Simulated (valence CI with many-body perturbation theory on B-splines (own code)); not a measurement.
**Ts LXXXV: calculated level list**

Method: relativistic CI+MBPT: five valence electrons over a frozen Dirac-Fock core [Ar] 3d10, a basis of 11 s, 11 p, 10 d, 8 f, 5 g, 2 h functions for each j, with the one-electron correlation potential Σ1 (screened to all orders), the two-electron term Σ2, the three-electron term Σ3, Breit, model QED; selected single and double excitations, second order for the rest, scaled by the run's own slope (own B-spline code, finite nucleus).

No measured spectrum was set against this ion. As an estimate, large intervals hold to a few tenths of a per cent, small ones and those within an open d or f shell to about a per cent. Among the levels kept, up to 2300 cm⁻¹ of a level comes from second order outside the variational space, and about a tenth of that is noise between levels of different J, which matters for small intervals. The start configuration was taken from a lighter ion of the sequence.

Levels 46 to 90 of 154, with energies above the lowest level, (4s^2 4p1/2^2 4p3/2) J=3/2. "Leading %" is the weight of the configuration and term that name the level; weights of strongly mixed levels are sums over their largest components and can fall short. In the jj column 3d3/2^4 stands for four electrons in 3d with j = 3/2. Lifetimes count E1, E2, E3, M1 and M2 decay at the calculated energies, and are blank where another channel may lead or the interval is too uncertain; long ones can be off by a factor of two.

| No. | Configuration | Term | J | E (eV) | Leading % | Lifetime | Second component | Leading jj |
| --- | --- | --- | --- | --- | --- | --- | --- | --- |
| 46 | 4s2 4p 4d2 | 2H° | 9/2 | 2090.3 | 41 | 1.91 ps | 19 % 4s2 4p2 4f 2H° | 4s^2 4p1/2 4d3/2 4d5/2 (71 %) |
| 47 | 4s2 4p 4d2 | 4F° | 5/2 | 2090.5 | 18 | 248 fs | 16 % 4s2 4p 4d2 4G° | 4s^2 4p1/2 4d3/2 4d5/2 (83 %) |
| 48 | 4s 4p2 4d2 | 4F | 3/2 | 2093.2 | 44 | 3.34 ps | 22 % 4s 4p2 4d2 6G | 4s 4p1/2^2 4d3/2^2 (99 %) |
| 49 | 4s2 4p 4d2 | 4D° | 3/2 | 2097.0 | 39 | 255 fs | 18 % 4s2 4p 4d2 2D° | 4s^2 4p1/2 4d3/2 4d5/2 (93 %) |
| 50 | 4s2 4p 4d2 | 4P° | 1/2 | 2100.3 | 49 | 295 fs | 28 % 4s2 4p 4d2 4D° | 4s^2 4p1/2 4d3/2 4d5/2 (99 %) |
| 51 | 4s 4p2 4d2 | 4F | 5/2 | 2103.9 | 22 | 2.60 ps | 11 % 4s 4p2 4d2 2F | 4s 4p1/2^2 4d3/2^2 (99 %) |
| 52 | 4s2 4p2 4f | 2G° | 7/2 | 2113.2 | 49 | 284 fs | 30 % 4s2 4p2 4f 4G° | 4s^2 4p1/2 4p3/2 4f5/2 (83 %) |
| 53 | 4s2 4p2 4f | 4G° | 5/2 | 2113.4 | 39 | 315 fs | 20 % 4s2 4p2 4f 2D° | 4s^2 4p1/2 4p3/2 4f5/2 (83 %) |
| 54 | 4s2 4p2 4f | 4F° | 3/2 | 2115.6 | 70 | 355 fs | 13 % 4s2 4p2 4f 2D° | 4s^2 4p1/2 4p3/2 4f5/2 (96 %) |
| 55 | 4s2 4p2 4f | 2F° | 7/2 | 2116.3 | 19 | 21.4 fs | 13 % 4s2 4p 4d2 2F° | 4s^2 4p1/2 4p3/2 4f5/2 (54 %) |
| 56 | 4s 4p2 4d2 | 4P | 1/2 | 2118.1 | 42 | 2.71 ps | 17 % 4s 4p2 4d2 2P | 4s 4p1/2^2 4d3/2^2 (99 %) |
| 57 | 4s2 4p2 4f | 2F° | 5/2 | 2118.8 | 38 | 30.9 fs | 8 % 4s2 4p2 4f 4F° | 4s^2 4p1/2 4p3/2 4f5/2 (66 %) |
| 58 | 4s2 4p2 4f | 2D° | 3/2 | 2130.9 | 45 | 53.2 fs | 21 % 4s2 4p2 4f 4D° | 4s^2 4p1/2 4p3/2 4f5/2 (80 %) |
| 59 | 4s2 4p2 4f | 2H° | 9/2 | 2133.0 | 39 | 199 fs | 15 % 4s2 4p2 4f 4G° | 4s^2 4p1/2 4p3/2 4f5/2 (69 %) |
| 60 | 4s2 4p2 4f | 2P° | 1/2 | 2136.5 | 65 | 468 fs | 34 % 4s2 4p2 4f 4D° | 4s^2 4p1/2 4p3/2 4f5/2 (99 %) |
| 61 | 4s2 4p2 4f | 2F° | 5/2 | 2137.6 | 17 | 14.7 fs | 13 % 4s2 4p 4d2 4F° | 4s^2 4p1/2 4d3/2 4d5/2 (61 %) |
| 62 | 4s2 4p 4d2 | 2P° | 3/2 | 2139.8 | 23 | 12.1 fs | 14 % 4s2 4p 4d2 4S° | 4s^2 4p1/2 4d3/2 4d5/2 (79 %) |
| 63 | 4s2 4p 4d2 | 2F° | 7/2 | 2149.4 | 22 | 19.6 fs | 16 % 4s2 4p 4d2 2G° | 4s^2 4p1/2 4d3/2 4d5/2 (52 %) |
| 64 | 4s2 4p2 5s | 4P | 1/2 | 2167.5 | 45 | 8.83 fs | 33 % 4s2 4p2 5s 2S | 4s^2 4p1/2^2 5s (100 %) |
| 65 | 4s2 4p2 4f | 4F° | 9/2 | 2183.2 | 46 | 871 fs | 38 % 4s2 4p2 4f 4G° | 4s^2 4p1/2 4p3/2 4f7/2 (99 %) |
| 66 | 4s2 4p2 4f | 2G° | 7/2 | 2185.7 | 41 | 391 fs | 37 % 4s2 4p2 4f 4D° | 4s^2 4p1/2 4p3/2 4f7/2 (94 %) |
| 67 | 4s2 4p2 4f | 2D° | 5/2 | 2187.0 | 48 | 923 fs | 31 % 4s2 4p2 4f 4D° | 4s^2 4p1/2 4p3/2 4f7/2 (98 %) |
| 68 | 4s2 4p2 4f | 2H° | 11/2 | 2190.8 | 66 | 1.02 ps | 34 % 4s2 4p2 4f 4G° | 4s^2 4p1/2 4p3/2 4f7/2 (100 %) |
| 69 | 4s2 4p2 4f | 2F° | 7/2 | 2191.2 | 72 | 952 fs | 9 % 4s2 4p2 4f 4D° | 4s^2 4p1/2 4p3/2 4f7/2 (96 %) |
| 70 | 4s2 4p2 4f | 2G° | 9/2 | 2192.8 | 70 | 1.10 ps | 10 % 4s2 4p2 4f 4F° | 4s^2 4p1/2 4p3/2 4f7/2 (96 %) |
| 71 | 4s2 4p2 4f | 2F° | 5/2 | 2203.0 | 50 | 582 fs | 32 % 4s2 4p2 4f 2D° | 4s^2 4p1/2 4p3/2 4f7/2 (98 %) |
| 72 | 4s2 4p2 4f | 2P° | 3/2 | 2205.0 | 54 | 819 fs | 36 % 4s2 4p2 4f 2D° | 4s^2 4p1/2 4p3/2 4f7/2 (97 %) |
| 73 | 4s2 4p2 5p | 2P° | 1/2 | 2277.8 | 48 | 16.6 fs | 37 % 4s2 4p2 5p 4D° | 4s^2 4p1/2^2 5p1/2 (100 %) |
| 74 | 4s 4p2 4d2 | 4F | 7/2 | 2310.5 | 21 | 667 fs | 9 % 4s 4p2 4d2 6F | 4s 4p1/2^2 4d3/2 4d5/2 (79 %) |
| 75 | 4s 4p2 4d2 | 4F | 5/2 | 2313.7 | 15 | 426 fs | 11 % 4s 4p2 4d2 6G | 4s 4p1/2^2 4d3/2 4d5/2 (83 %) |
| 76 | 4s 4p2 4d2 | 2G | 9/2 | 2315.7 | 17 | 2.05 ps | 9 % 4s 4p3 4f 2G | 4s 4p1/2^2 4d3/2 4d5/2 (65 %) |
| 77 | 4s 4p2 4d2 | 4P | 3/2 | 2320.3 | 26 | 354 fs | 19 % 4s 4p2 4d2 6D | 4s 4p1/2^2 4d3/2 4d5/2 (93 %) |
| 78 | 4s2 4p 4d2 | 4D° | 7/2 | 2324.7 | 40 | 145 fs | 27 % 4s2 4p 4d2 2F° | 4s^2 4p1/2 4d5/2^2 (97 %) |
| 79 | 4s 4p2 4d2 | 2G | 7/2 | 2326.8 | 14 | 151 fs | 12 % 4s 4p2 4d2 4H | 4s 4p1/2^2 4d3/2 4d5/2 (76 %) |
| 80 | 4s2 4p 4d2 | 2G° | 9/2 | 2328.5 | 37 | 166 fs | 25 % 4s2 4p 4d2 4G° | 4s^2 4p1/2 4d5/2^2 (98 %) |
| 81 | 4s2 4p 4d2 | 2P° | 3/2 | 2330.6 | 30 | 155 fs | 24 % 4s2 4p 4d2 2D° | 4s^2 4p1/2 4d5/2^2 (98 %) |
| 82 | 4s 4p2 4d2 | 2F | 5/2 | 2332.0 | 14 | 168 fs | 9 % 4s 4p2 4d2 4G | 4s 4p1/2^2 4d3/2 4d5/2 (83 %) |
| 83 | 4s2 4p 4d2 | 2F° | 5/2 | 2332.8 | 39 | 166 fs | 29 % 4s2 4p 4d2 2D° | 4s^2 4p1/2 4d5/2^2 (99 %) |
| 84 | 4s 4p3 4f | 4D | 3/2 | 2333.0 | 14 | 321 fs | 11 % 4s 4p3 4f 6F | 4s 4p1/2^2 4p3/2 4f5/2 (55 %) |
| 85 | 4s 4p3 4f | 4F | 5/2 | 2336.9 | 18 | 272 fs | 14 % 4s 4p3 4f 6F | 4s 4p1/2^2 4p3/2 4f5/2 (75 %) |
| 86 | 4s 4p3 4f | 4F | 7/2 | 2336.9 | 17 | 185 fs | 12 % 4s 4p3 4f 2F | 4s 4p1/2^2 4p3/2 4f5/2 (80 %) |
| 87 | 4s 4p3 4f | 4D | 1/2 | 2339.9 | 60 | 407 fs | 24 % 4s 4p3 4f 6F | 4s 4p1/2^2 4p3/2 4f5/2 (99 %) |
| 88 | 4s 4p3 4f | 4D | 3/2 | 2344.1 | 16 | 290 fs | 10 % 4s 4p2 4d2 2P | 4s 4p1/2^2 4d3/2 4d5/2 (56 %) |
| 89 | 4s 4p2 4d2 | 2P | 1/2 | 2345.0 | 34 | 308 fs | 20 % 4s 4p2 4d2 4D | 4s 4p1/2^2 4d3/2 4d5/2 (98 %) |
| 90 | 4s2 4p 4d2 | 2P° | 1/2 | 2348.6 | 69 | 159 fs | 21 % 4s2 4p 4d2 4D° | 4s^2 4p1/2 4d5/2^2 (99 %) |

Where two levels of one J and parity lie close, their mixing, g and order are uncertain.

Timing: the run behind this took 4.7 min of wall time on one thread of Arm Neoverse V1. The host was shared, so the time is rough.
